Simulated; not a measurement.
Geometry optimisation, DFT PBEsol, scalar-relativistic, plane waves, PAW.

The input (input.yaml):

```yaml
crystal:
  lattice:
    - [6.64, 0.0, 0.0]
    - [-3.32, 5.750409, 0.0]
    - [0.0, 0.0, 15.15]
  atoms:
    - { symbol: Mo, position: [0.0, 0.0, 0.169967] }
    - { symbol: Se, position: [0.33333333, 0.16666666, 0.27392739] }
    - { symbol: Se, position: [0.33333333, 0.16666666, 0.0660066] }
    - { symbol: Mo, position: [-1.0e-08, 0.49999997, 0.169967] }
    - { symbol: Se, position: [0.33333331, 0.66666663, 0.27392739] }
    - { symbol: Se, position: [0.33333331, 0.66666663, 0.0660066] }
    - { symbol: Mo, position: [0.5, 0.0, 0.169967] }
    - { symbol: Se, position: [0.83333333, 0.16666666, 0.27392739] }
    - { symbol: Se, position: [0.83333333, 0.16666666, 0.0660066] }
    - { symbol: Mo, position: [0.49999999, 0.49999997, 0.169967] }
    - { symbol: Se, position: [0.83333331, 0.66666663, 0.27392739] }
    - { symbol: Se, position: [0.83333331, 0.66666663, 0.0660066] }
    - { symbol: Ge, position: [0.16666666, 0.33333331, 0.37623762] }
    - { symbol: H, position: [-0.33333333, -0.16666666, 0.25346535] }
    - { symbol: H, position: [0.37752708, 0.49665172, 0.45240924] }
basis:
  ecutwfc: 420.0
kpoints:
  mp_grid: { grid: [2, 2, 1] }
hamiltonian:
  xc: pbesol
  pseudopotentials: { kind: paw, paw: { folder: soft_1 } }
scf:
  occupations: { method: fermi_dirac, width: 0.02 }
  lower_state_search: "off"
relax:
  f_tol: 0.03
  max_steps: 60
  adjacent_minimum: "off"
output:
  write_density: true
  write_potential: true
  elf: true
  volumetric_format: npy
```

Run as:

```bash
$ dft run input.yaml --threads 2 --pin off --max-ram 5120MiB --backend cpu --events-out ev --progress --plain --runs-dir out
```

Task: Where does it end, and by what steps?

Result: The run converged. Limits of this set-up: coarse k mesh, slab without dipole correction, no dispersion correction for a molecule that may bind weakly, PAW files made for another functional. After 13 steps the energy has fallen by 3.521 eV; H14 moved furthest, 1.26 Å. Parted: Se8–Ge13 (2.47 → 3.26 Å).

```
step  energy less start (eV)  largest force component (eV/Å)  accepted
   0                  0.0000                           3.755       yes
   1                 -1.5813                           1.997       yes
   2                 -2.2255                           1.382       yes
   3                 -2.6688                           1.083       yes
   4                 -2.9924                           0.682       yes
   5                 -3.1749                           0.342       yes
   6                 -3.2887                           0.575       yes
   7                 -3.4278                           0.406       yes
   8                 -3.4875                           0.348       yes
   9                 -3.4970                           0.238       yes
  10                 -3.5153                           0.150       yes
  11                 -3.5200                           0.084       yes
  12                 -3.5210                           0.043       yes
  13                 -3.5213                           0.009       yes
```

```xyz
15
Lattice="6.6400 0.0000 0.0000 -3.3200 5.7504 0.0000 0.0000 0.0000 15.1500" Properties=species:S:1:pos:R:3
Mo -0.061 0.003 2.626
Se 1.515 0.992 4.329
Se 1.587 0.972 0.992
Mo -1.643 2.917 2.640
Se -0.098 3.721 4.466
Se -0.106 3.821 0.869
Mo 3.172 -0.117 2.633
Se 4.867 0.967 4.267
Se 4.857 0.975 1.011
Mo 1.486 2.916 2.628
Se 3.259 3.809 4.269
Se 3.266 3.799 0.986
Ge 0.359 2.080 6.464
H -1.805 -0.960 2.591
H 1.782 2.835 6.522
```

The run took 86 s on 2 threads of Intel(R) Xeon(R) Platinum 8488C (Sapphire Rapids), with other jobs on the host, peak memory 1.2 GiB.
